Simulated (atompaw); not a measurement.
**chlorine (Cl): PAW (atompaw) pseudisation with LDA (PW92), scalar-relativistic reference atom.**

```
Element                 : chlorine (Cl)
Generator               : atompaw 4.2.0.5
Type                    : PAW
Functional              : LDA (PW92)
Relativity              : scalar-relativistic
Frozen core             : [Ne]
Valence charge          : 7
Reference configuration : 3s1.5 3p5.5
Partial waves           : 3s (bound): rc 1.40 bohr; 3s channel at -1.05 Ry: rc 1.40 bohr; 3p (bound): rc 1.40 bohr; 3p channel at -0.2 Ry: rc 1.40 bohr
Local potential         : troulliermartins scheme with l = 2 at 0 Ry, radius 0.90 bohr
Core correction         : smooth core density matched at 1.00 bohr
Augmentation charge     : besselshape compensation charge, radius 1.15 bohr; PAW radius 1.40 bohr; waves and projectors: modrrkj vanderbiltortho
```

All-electron outer shells of the reference configuration (LDA (PW92), scalar-relativistic, ld1.x):

| shell | level (eV) | outermost node (bohr) | outermost maximum (bohr) |
| --- | --- | --- | --- |
| 2s | -252.39 | 0.12 | 0.36 |
| 2p | -192.28 | – | 0.30 |
| 3s | -21.02 | 0.56 | 1.27 |
| 3p | -8.97 | 0.53 | 1.43 |

Q: Does the generator finish with these settings?

A: No. atompaw 4.2.0.5 stopped with "atompaw: The overlap operator has at least one negative eigenvalue!": the overlap operator built from these waves and projectors is not positive definite.

The atompaw run behind this lasted 1.3 s of wall time on one thread (processor not recorded).
